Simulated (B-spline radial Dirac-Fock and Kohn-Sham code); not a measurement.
# Internal conversion coefficients of Ts at 245 keV

Z = 117 (tennessine), transition energy 245 keV. The computed values come from an atomic code on a B-spline grid: a Dirac-Hartree-Slater potential of the neutral atom with a Latter tail (no hole, which puts coefficients of high multipoles low close above an edge), finite nucleus with surface currents. Subshells that would emit electrons below 1 keV are left out.

Input of the calculation (task.json; shells as n, l, electrons):

```json
{"items": [{
  "Z": 117,
  "q": 0,
  "cfg": [[1, 0, 2], [2, 0, 2], [2, 1, 6], [3, 0, 2], [3, 1, 6], [3, 2, 10], [4, 0, 2], [4, 1, 6], [4, 2, 10], [4, 3, 14], [5, 0, 2], [5, 1, 6], [5, 2, 10], [5, 3, 14], [6, 0, 2], [6, 1, 6], [6, 2, 10], [7, 0, 2], [7, 1, 5]],
  "A": 294,
  "rrms": 6.1289,
  "do": "conversion",
  "gamma": [245.0],
  "edges": {"K": 216951.54, "L1": 45224.39, "L2": 44375.17, "L3": 30227.06, "M1": 12296.88, "M2": 11817.99, "M3": 8362.44, "M4": 7545.99, "M5": 6990.69, "N1": 3621.2, "N2": 3371.82, "N3": 2368.22, "N4": 1965.03, "N5": 1810.99, "N6": 1282.75, "N7": 1236.45, "O1": 999.22, "O2": 882.13, "O3": 583.6, "O4": 408.62, "O5": 367.58, "O6": 156.85, "O7": 147.27, "P1": 213.75, "P2": 167.67, "P3": 96.38}
}]}
```

Run with: `python xray2_run.py task.json out`

```
subshell  electron energy (keV)        E1      E3      E4      E5        M1
       K                  28.05    0.0655  0.0700  0.0350  0.0154      14.0
      L1                 199.78    0.0107    1.78    8.99    39.9      3.28
      L2                 200.62   0.00907    13.7    82.0     409     0.829
      L3                 214.77   0.00332    1.99    10.7    53.6   0.00425
      M1                 232.70   0.00260   0.674    3.97    20.5     0.820
      M2                 233.18   0.00225    4.54    30.7     175     0.234
      M3                 236.64  0.000933   0.672    3.75    20.2   0.00129
      M4                 237.45  6.34e-05  0.0282    1.44    26.1  8.04e-05
      M5                 238.01  5.87e-05  0.0374   0.797    9.89  3.61e-05
   total                           0.0970    26.1     161     875      19.6
```

Question: For a pure E5 transition, what fraction of decays emits a photon?

Answer: 1/(1 + α) = 0.00114 with the total α = 875; the total includes the outer subshells that are not listed.
